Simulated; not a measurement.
`N#[C][In]([F])[Cl]` + `[F][Ge]([F])([F])[Cl]` → `[F][In]([F])[Cl]` + `N#[C][Ge]([F])([F])[Cl]`  (redistribution)

Calculated with an electronic-structure code (gas phase, PBE0-D4/def2-TZVP geometries, no zero-point term in ΔE). CCSD(T)/CBS is the MP2 limit (def2-TZVPP, def2-QZVPP) plus CCSD(T) − MP2 in def2-TZVPP, frozen cores. DFT in def2-TZVPP. def2 core potentials past Kr. For Ge, In outer-core shells are correlated without core-valence functions, which leaves a few kJ/mol of doubt a bond. Scalar relativity is left out up to krypton.

```tsv
level	ΔE (kcal/mol)
r2SCAN-D4	9.4
r2SCAN0-D4	10.8
r2SCAN	9.5
LC-ωPBE	9.5
MP2/def2-SVP	9.6
MP2/def2-TZVPP	11.2
CCSD/def2-TZVPP	11.7
CCSD/CBS(def2)	9.9
```

**Question.** What does CCSD(T)/CBS give? (An estimate is asked.)

**Answer.** The program gave: +9.5 kcal/mol. The listed levels differ from it by -0.1, 1.3, 0.0, 0.0, 0.1, 1.7, 2.2, 0.4 kcal/mol.

Largest T1 diagnostic among the species: 0.016.

From r2SCAN to r2SCAN0 (25 % exact exchange), in def2-TZVPP and without D4, ΔE moves by +1.4 kcal/mol. Leaving LDA and LC-ωPBE aside and taking each functional with its dispersion term where it has one, the values, not all of them listed here, spread over 4.1 kcal/mol, from BLYP-D4 to PBE-QIDH. LDA lies +1.6 kcal/mol from PBE without D4. In def2-TZVPP, CCSD(T) changes the Hartree–Fock value by −1.5 kcal/mol (the triples alone add −0.4 kcal/mol) and MP2 changes it by −1.6 kcal/mol.

CCSD(T)/CBS has its own doubt, a few kJ/mol and more with outer-core shells, so smaller differences from it don't rank the levels.

Wall-clock times of runs on species here (4 to 6 atoms): BLYP-D4/def2-TZVPP single point (4 runs), 0.9 to 1.7 s each; r2SCAN0-D4/def2-TZVPP single point (4 runs), 2.4 to 3.8 s each; MP2/def2-QZVPP single point (4 runs), 6.5 to 12 s each; PBE0-D4/def2-TZVP vibrational analysis (4 runs), 45 s to 3.9 min each. They ran on 2 to 4 threads of Intel Xeon 6975P-C (where recorded). Some hosts were shared, and the program was a development build.
